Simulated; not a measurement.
4 gas-phase steps of d-block species, written in SMILES but for small gases and atoms, in each of which the number of molecules changes (small partners taken up: H2O; given off: none). Reaction energies in kcal/mol, right side less left side, on B3LYP-D3(BJ)/def2-TZVP stationary points reached from drawn starts (curvature not checked).

```tsv
row	step	PBE/def2-TZVPPD	wB97M-V/def2-TZVPPD
1	H2O + O.[Cl][Cu] → O.O.[Cl][Cu]	-12.1	-12.3
2	H2O + O.O.[Cl][Cu] → O.O.O.[Cl][Cu]	-10.1	?
3	H2O + [O]=[Mo](=[O])([OH])[OH] → O.[O]=[Mo](=[O])([OH])[OH]	-9.6	-9.7
4	H2O + O.[O]=[Mo](=[O])([OH])[OH] → O.O.[O]=[Mo](=[O])([OH])[OH]	-6.2	-8.0
```

No zero-point or thermal terms; no spin–orbit coupling. One arrangement of each flexible species, with no search for the lowest. No counterpoise correction.

Run with an electronic-structure code. No computed number here is a measurement. Elements past Kr take the def2 small-core potentials, without spin–orbit coupling.

The rows were drawn at random from the listed steps of this kind that kept their bonds on relaxing, hold no state known to be excited and show no strong spin contamination (nor T1 past 0.05 where coupled cluster ran); restricted singlets weren't searched for lower solutions, and sets that span under 5 kcal/mol aren't shown. They stand in the order of the third column.

Problem. Fit a straight line y = a + b·x through the complete rows, with x the PBE/def2-TZVPPD and y the wB97M-V/def2-TZVPPD value, and use it for row 2. How does it compare with the computed value?

Solution. Means over the 3 complete rows: x -9.30, y -10.00. Σ(x − x̄)(y − ȳ) = 12.55 and Σ(x − x̄)² = 17.54, so b = 0.716 and a = -10.00 − 0.716 × (-9.30) = -3.34 kcal/mol. The residuals have rms 0.37 and median size 0.30 kcal/mol; without the fit y − x has mean -0.70 and median -0.20 kcal/mol. For row 2 the line gives -3.34 + 0.716 × (-10.1) = -10.6 kcal/mol. The computed wB97M-V/def2-TZVPPD value is -9.0 kcal/mol, 1.6 kcal/mol above the line. Taking y = x would miss by 1.1 kcal/mol, so here the line does no better than the cheap value itself. wB97M-V/def2-TZVPPD is a functional with errors of its own, not an exact or measured value.
